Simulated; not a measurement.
Trial structure: H9Si4 (intended: SMILES [SiH3][SiH][SiH2][SiH3]), bond Si1-Si2 stretched by 1.4 A.

```xyz
13

Si     2.7570     2.2809    -0.0564
Si     1.1001    -0.9835    -0.5701
Si    -0.8576    -1.6914     0.4263
Si    -2.7425    -0.4958    -0.1866
H      4.1337     2.2957    -0.5587
H      2.8395     2.7463     1.3376
H      2.0278     3.3305    -0.7789
H      2.1237    -2.0592    -0.5820
H     -1.0472    -3.1200     0.1025
H     -0.7819    -1.7146     1.9042
H     -3.9104    -0.7266     0.6623
H     -2.4842     0.9475    -0.1460
H     -3.1583    -0.8099    -1.5545
```
Charge 0, spin multiplicity 2.

Level of theory: B3LYP (VWN5)/def2-TZVP, unrestricted.

After 23 energy evaluations the energy has fallen by 235.5 kJ/mol and the intended bonds are there. Against the start: Newly counted as bonds: Si1–Si2 (3.70 → 2.34 Å). The end point (C1): minimum.

Final geometry:
Distances (Å): Si1–Si2 2.339, Si1–H5 1.483, Si1–H6 1.487, Si1–H7 1.483, Si2–Si3 2.342, Si2–H8 1.490, Si3–Si4 2.353, Si3–H9 1.487, Si3–H10 1.490, Si4–H11 1.484, Si4–H12 1.484, Si4–H13 1.484; angles (°): Si2–Si1–H5 109.6, Si2–Si1–H6 112.4, Si2–Si1–H7 109.2, H5–Si1–H6 108.3, H5–Si1–H7 108.9, H6–Si1–H7 108.3, Si1–Si2–Si3 119.2, Si1–Si2–H8 112.1, Si3–Si2–H8 112.3, Si2–Si3–Si4 111.9, Si2–Si3–H9 108.0, Si2–Si3–H10 111.3, Si4–Si3–H9 109.2, Si4–Si3–H10 108.9, H9–Si3–H10 107.4, Si3–Si4–H11 110.3, Si3–Si4–H12 110.4, Si3–Si4–H13 110.3, H11–Si4–H12 108.5, H11–Si4–H13 108.7, H12–Si4–H13 108.5.

At the end point <S²> = 0.75. Bonds are judged by distance (1.2 times the sum of covalent radii, 1.32 for bridging hydrogen, 1.5 where pieces are held stiffly; atoms across a flat four-ring of two O, N, S or halogen bridges, and doubly bridged s-block atoms, are not joined).
